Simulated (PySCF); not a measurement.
Db⁹⁹⁺ (dubnium, charge +99): Hartree-Fock from Schrödinger to Dirac-Coulomb-Breit

Occupied: 1s1/2, 2s1/2, 2p1/2. Hartree-Fock calculated with PySCF 2.14 in an even-tempered Gaussian basis (15 s from 37 bohr⁻², ratio 2.7; 14 p from 44 bohr⁻², ratio 2.7), Gaussian nucleus throughout. NR is non-relativistic, sf-X2C the spin-free one-electron X2C Hamiltonian, X2C adds the bare one-electron spin-orbit term, X2C-SNSO screens it by Boettger's factors, DC is four-component Dirac-Coulomb, and the Gaunt and Breit terms are added at first order (total energies over the DC spinors, levels after relaxing the spinors in that mean field). QED terms are absent. Levels marked empty are virtual spinors of this ion.

```tsv
Hamiltonian	E (hartree)	E − E(DC) (hartree)	CPU seconds
X2C	-19898.2953	8.1962	0.13
X2C-SNSO	-19885.2280	21.2635	0.14
DC	-19906.4915	0.0000	7.9
DC+Gaunt	-19870.5136	35.9779	14
DC+Breit	-19872.1713	34.3202	46
```

```tsv
level (eV)	X2C	X2C-SNSO	DC	DC+Gaunt	DC+Breit
1s1/2	-175628.4	-175638.8	-175904.4	-175200.3	-175221.9
2s1/2	-44386.8	-44389.8	-44437.4	-44353.3	-44361.2
2p1/2	-44049.8	-43873.9	-43946.9	-43777.6	-43791.7
2p3/2 (empty)	-35334.4	-35368.2	-35379.7	-35316.5	-35331.3
3s1/2 (empty)	-18240.1	-18240.7	-18253.2	-18230.2	-18233.5
```

Weight of the small component: 1s1/2 0.175, 2s1/2 0.0442, 2p1/2 0.0443, 2p3/2 0.0356, 3s1/2 0.0181.

Koopmans' value for the highest occupied level at DC+Breit: 43791.7 eV, against an ionisation energy of 43800 ± 500 eV (theoretical estimate listed by NIST; NIST Atomic Spectra Database, ionization energies); the former lacks relaxation, correlation, QED and recoil.

The whole ladder took 70 s of wall time on 1 thread of Intel(R) Xeon(R) 6975P-C (shared host), launched as `OMP_NUM_THREADS=1 python relrun2.py TASK.json OUT` (a driver that calls PySCF for each Hamiltonian).

Dirac-Coulomb iterations, started from the X2C spinors:

```
with_ssss True, with_gaunt False, with_breit False
light speed = 137.03599967994
init E= -19518.5554430989
cycle= 1 E= -19906.4843620627  delta_E= -388  |g|= 10.2  |ddm|= 0.233
cycle= 2 E= -19906.4915011327  delta_E= -0.00714  |g|= 0.0585  |ddm|= 0.00354
cycle= 3 E= -19906.4915016934  delta_E= -5.61e-07  |g|= 0.000526  |ddm|= 6.49e-05
cycle= 4 E= -19906.4915016935  delta_E= -8e-11  |g|= 5.27e-06  |ddm|= 5.07e-07
```
